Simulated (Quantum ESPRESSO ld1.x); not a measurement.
The numbers below are computed, except where a source is named.
Cf+, configuration [Rn] 5f9 6d1 7s1 (not the ground configuration). Level of theory: scalar-relativistic Kohn-Sham, LDA (Slater exchange, Perdew-Wang correlation), spin-polarised, spherical densities, point nucleus; open shells are filled with parallel spins first (ld1.x of Quantum ESPRESSO 7.5).

Normalised radial functions P(r) = r R(r), r in bohr:

r,6p up,5f down,7s down
0.0009635,0.0027,0.0000,0.0275
0.001131,0.0035,0.0000,0.0301
0.001327,0.0045,0.0000,0.0328
0.001557,0.0057,0.0000,0.0355
0.001827,0.0074,0.0000,0.0383
0.002127,0.0093,0.0000,0.0409
0.002496,0.0119,0.0000,0.0434
0.002929,0.0153,0.0000,0.0456
0.003438,0.0194,0.0000,0.0472
0.004034,0.0247,0.0000,0.0482
0.004734,0.0312,0.0000,0.0481
0.005511,0.0389,0.0000,0.0468
0.006467,0.0486,0.0000,0.0439
0.00759,0.0604,0.0001,0.0389
0.008907,0.0742,0.0001,0.0317
0.01045,0.0902,0.0002,0.0218
0.01227,0.1079,0.0004,0.0094
0.01428,0.1258,0.0007,-0.0045
0.01676,0.1446,0.0012,-0.0209
0.01966,0.1614,0.0022,-0.0379
0.02308,0.1733,0.0037,-0.0537
0.02708,0.1769,0.0063,-0.0657
0.03153,0.1686,0.0104,-0.0711
0.037,0.1435,0.0172,-0.0675
0.04341,0.0987,0.0279,-0.0523
0.05095,0.0339,0.0444,-0.0250
0.05979,-0.0466,0.0690,0.0119
0.07016,-0.1318,0.1041,0.0519
0.08168,-0.2010,0.1495,0.0838
0.09585,-0.2402,0.2111,0.0995
0.1125,-0.2240,0.2857,0.0868
0.132,-0.1412,0.3679,0.0426
0.1549,-0.0005,0.4470,-0.0245
0.1818,0.1639,0.5063,-0.0931
0.2116,0.2909,0.5252,-0.1332
0.2483,0.3363,0.4859,-0.1250
0.2914,0.2535,0.3714,-0.0581
0.342,0.0508,0.1794,0.0477
0.4013,-0.2083,-0.0754,0.1485
0.4672,-0.4144,-0.3466,0.1935
0.5483,-0.4935,-0.6210,0.1562
0.6434,-0.3790,-0.8399,0.0365
0.7551,-0.0919,-0.9711,-0.1217
0.8861,0.2811,-1.0044,-0.2535
1.04,0.6280,-0.9515,-0.3030
1.21,0.8502,-0.8446,-0.2504
1.421,0.9317,-0.7005,-0.1004
1.667,0.8685,-0.5488,0.1082
1.956,0.7087,-0.4076,0.3241
2.296,0.5117,-0.2871,0.4991
2.694,0.3271,-0.1913,0.6011
3.136,0.1898,-0.1232,0.6201
3.68,0.0932,-0.0727,0.5667
4.319,0.0389,-0.0397,0.4604
5.068,0.0135,-0.0197,0.3312
5.948,0.0038,-0.0087,0.2085
6.98,0.0008,-0.0034,0.1131
8.126,0.0001,-0.0012,0.0541
9.536,0.0000,-0.0003,0.0206
11.19,0.0000,-0.0001,0.0063

6p up: eigenvalue -34.722 eV, 4 radial nodes at r = 0.0547, 0.155, 0.353, 0.787 bohr, <r> = 1.62 bohr, 90 % of the charge inside 2.34 bohr. 5f down: eigenvalue -13.236 eV, 1 radial node at r = 0.384 bohr, <r> = 1.15 bohr, 90 % of the charge inside 1.86 bohr. 7s down (empty): eigenvalue -9.528 eV, 6 radial nodes at r = 0.0136, 0.0570, 0.147, 0.319, 0.668, 1.54 bohr, <r> = 3.48 bohr, 90 % of the charge inside 5.07 bohr.

The calculation behind this needed 1.3 s of wall time on one thread (processor not recorded).
